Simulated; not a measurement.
`CCCI` + `[OH][Mo]([OH])([F])([F])([F])[Cl]` → `C[O][Mo]([OH])([F])([F])([F])[Cl]` + `CCI`  (substitution at a C–C bond)

Computed with an electronic-structure code on PBE0-D4/def2-TZVP structures; ΔE is electronic, products minus reactants. CCSD(T)/CBS is the MP2 limit (def2-TZVPP, def2-QZVPP) plus CCSD(T) − MP2 in def2-TZVPP, frozen cores. Functionals use def2-TZVPP. B3LYP here is the variant with VWN-RPA as its local correlation; programs differ in this. def2 core potentials past Kr. For I, Mo outer-core shells are correlated without core-valence functions, which leaves a few kJ/mol of doubt a bond. One conformer a species, not always the lowest.

`CCCI`:

Cartesian coordinates in Å:
```
C -0.837 -0.680 -0.741
C 0.397 0.167 -0.493
C 0.498 0.729 0.906
I 0.760 -0.789 2.410
H -0.876 -1.014 -1.780
H -0.842 -1.565 -0.102
H -1.750 -0.114 -0.536
H 1.302 -0.402 -0.725
H 0.392 1.029 -1.173
H -0.404 1.262 1.205
H 1.360 1.379 1.029
```

`[OH][Mo]([OH])([F])([F])([F])[Cl]`:

Cartesian coordinates in Å:
```
O 0.346 0.453 1.566
Mo -0.081 -0.230 -0.101
O 1.283 0.643 -0.955
F -1.092 1.241 -0.609
F 0.997 -1.685 0.187
F -1.594 -0.813 0.819
Cl -0.947 -1.385 -1.872
H -0.204 0.265 2.337
H 1.292 1.510 -1.373
```

`C[O][Mo]([OH])([F])([F])([F])[Cl]`:

Cartesian coordinates in Å:
```
C -0.973 1.437 -0.975
O -0.728 0.642 0.143
Mo 0.377 -0.587 0.841
O 0.209 -1.484 -0.792
F 1.643 -1.903 1.161
F 0.659 0.080 2.540
F -0.961 -1.570 1.648
Cl 2.126 0.765 0.146
H -1.123 0.785 -1.840
H -0.096 2.074 -1.136
H -1.861 2.043 -0.791
H 0.729 -2.281 -0.944
```

`CCI`:

Cartesian coordinates in Å:
```
C -0.364 0.062 0.737
C 0.262 -0.281 -0.590
I 0.999 1.460 -1.611
H -0.723 -0.854 1.217
H -1.212 0.737 0.616
H 0.355 0.537 1.406
H -0.445 -0.730 -1.284
H 1.128 -0.931 -0.491
```

Task: Is it downhill or uphill in electronic energy at CCSD(T)/CBS, and by how much? (Estimate.)

Result: Computed: Uphill: ΔE = +5.6 kJ/mol.

Task: What do these levels give: r2SCAN-D4, PBE0-D4, PBE, PBE0, B3LYP, CCSD/def2-TZVPP? (Best estimate.)

Result: Computed: r2SCAN-D4 7.8, PBE0-D4 9.7, PBE 8.0, PBE0 10.2, B3LYP 3.5, CCSD/def2-TZVPP 5.5 kJ/mol.

Largest T1 diagnostic among the species: 0.025, so the coupled-cluster value is less sure than usual.

Wall-clock times of runs on species here (8 to 12 atoms): PBE0-D4/def2-TZVPP single point (4 runs), 1.5 to 11 s each on 2 to 4 threads, plus one NVIDIA H100 GPU for 2 of the runs; MP2/def2-QZVPP single point (4 runs), 8 to 20 s each on 2 to 4 threads, plus one NVIDIA H100 GPU for 2 of the runs; CCSD(T)/def2-TZVPP single point (4 runs), 34 s to 3 min each on 2 to 4 threads, plus one NVIDIA H100 GPU for 2 of the runs; PBE0-D4/def2-TZVP vibrational analysis (2 runs), 51 s to 1.7 min each on 2 to 4 threads, plus one NVIDIA H100 GPU for one of the runs. They ran on AMD EPYC 7R13 or Arm Neoverse V2. The hosts and some GPUs were shared, so the times are rough. The program was a development build.
